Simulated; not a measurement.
Species: Ra II. Configuration: [Rn] 7s1 (the NIST ground configuration). Method: Dirac Kohn-Sham, Slater X-alpha with alpha = 0.583, spin-unpolarised, spherical densities, finite nucleus; Fermi nuclear charge, rms radius 5.7211 fm; computed with a radial shooting solver on a logarithmic mesh with Libxc functionals.

Normalised radial functions P(r) = r R(r) (large component), r in bohr:

| r | 6p3/2 | 7s1/2 |
|---|---|---|
| 0.001757 | 0.0025 | 0.0260 |
| 0.002839 | 0.0059 | 0.0332 |
| 0.004588 | 0.0136 | 0.0387 |
| 0.007474 | 0.0301 | 0.0375 |
| 0.01208 | 0.0601 | 0.0217 |
| 0.01952 | 0.1038 | -0.0134 |
| 0.03155 | 0.1353 | -0.0532 |
| 0.05139 | 0.0817 | -0.0452 |
| 0.08305 | -0.0956 | 0.0425 |
| 0.1342 | -0.1747 | 0.0732 |
| 0.2187 | 0.1289 | -0.0820 |
| 0.3534 | 0.2032 | -0.0477 |
| 0.5711 | -0.3232 | 0.1711 |
| 0.9229 | -0.1557 | -0.0798 |
| 1.503 | 0.6531 | -0.2488 |
| 2.43 | 0.6816 | 0.2261 |
| 3.926 | 0.2280 | 0.5530 |
| 6.396 | 0.0215 | 0.3051 |
| 10.34 | 0.0003 | 0.0453 |

6p3/2: eigenvalue -18.480 eV, 4 radial nodes at r = 0.0659, 0.186, 0.433, 1.01 bohr, <r> = 2.20 bohr, 90 % of the charge inside 3.21 bohr. 7s1/2: eigenvalue -6.678 eV, 6 radial nodes at r = 0.0167, 0.0680, 0.175, 0.386, 0.840, 2.01 bohr, <r> = 4.47 bohr, 90 % of the charge inside 6.45 bohr.

The calculation behind this took 0.18 s of wall time on one thread (processor not recorded).
